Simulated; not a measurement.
Values are calculated unless marked as measured or tabulated.
All-electron atom: Md70+ in [Ar] 3d10 4s2 4p1 (the NIST ground configuration).

Code: a radial shooting solver on a logarithmic mesh with Libxc functionals. Model: scalar-relativistic Kohn-Sham, SCAN, spin-polarised, spherical densities, finite nucleus; open shells are filled with parallel spins first (spin-orbit coupling, left out, can overturn this in heavy ions); meta-GGA in the generalised Kohn-Sham scheme; Fermi nuclear charge, rms radius 5.89 fm (estimated from 0.836 A^(1/3) + 0.57 fm).

Energy parts (hartree):
part                       energy
total                 -31050.2837
kinetic                39100.8762
electron-nucleus      -74281.7124
Hartree                 4504.1955
exchange-correlation    -373.6429

Orbitals (lengths in bohr, moments of r in powers of bohr; <r^-3> diverges for s and p1/2):
| orbital | occ. | eigenvalue (hartree) | <r^-3> | <1/r> | <r^4> |
|---|---|---|---|---|---|
| 1s up | 1 | -5552.782 | - | 146.8 | 1.170e-07 |
| 1s down | 1 | -5552.713 | - | 146.8 | 1.170e-07 |
| 2s up | 1 | -1216.486 | - | 34.76 | 0.00001509 |
| 2s down | 1 | -1216.443 | - | 34.76 | 0.00001509 |
| 2p up | 3 | -1007.366 | 71870 | 27.33 | 0.00001525 |
| 2p down | 3 | -1007.300 | 71870 | 27.33 | 0.00001525 |
| 3s up | 1 | -434.8850 | - | 12.91 | 0.0004937 |
| 3s down | 1 | -434.8284 | - | 12.90 | 0.0004934 |
| 3p up | 3 | -376.9455 | 18980 | 10.88 | 0.0006170 |
| 3p down | 3 | -376.8771 | 18980 | 10.88 | 0.0006162 |
| 3d up | 5 | -335.7091 | 1928 | 9.955 | 0.0004642 |
| 3d down | 5 | -335.6250 | 1928 | 9.955 | 0.0004635 |
| 4s up | 1 | -214.8068 | - | 6.298 | 0.006704 |
| 4s down | 1 | -214.3253 | - | 6.305 | 0.006690 |
| 4p up | 1 | -193.0448 | 6917 | 5.550 | 0.008517 |

The highest occupied level is 4p up at -5253.0 eV. The electron density at the nucleus is 1.497e+07 e/bohr^3 (large components only). The spin density at the nucleus is -90.1 e/bohr^3 (1s -76.7, 2s 50.4, 3s 141.3, 4s -205.1). For comparison, the ionisation energy in NIST's Atomic Spectra Database is 5680 eV (theoretical). In exact Kohn-Sham theory the highest level is minus the ionisation energy, but local and semilocal functionals leave it too shallow, through self-interaction and a potential that decays too fast; potentials with the right tail come closer. Spin moment in Bohr magnetons: 1. The density falls to 0.001 e/bohr^3 at r = 0.65 bohr.

Empty levels of this run are not shown, since the potential may be unsettled where no density lies.

The calculation behind this took 0.25 s of wall time on one thread (processor not recorded).
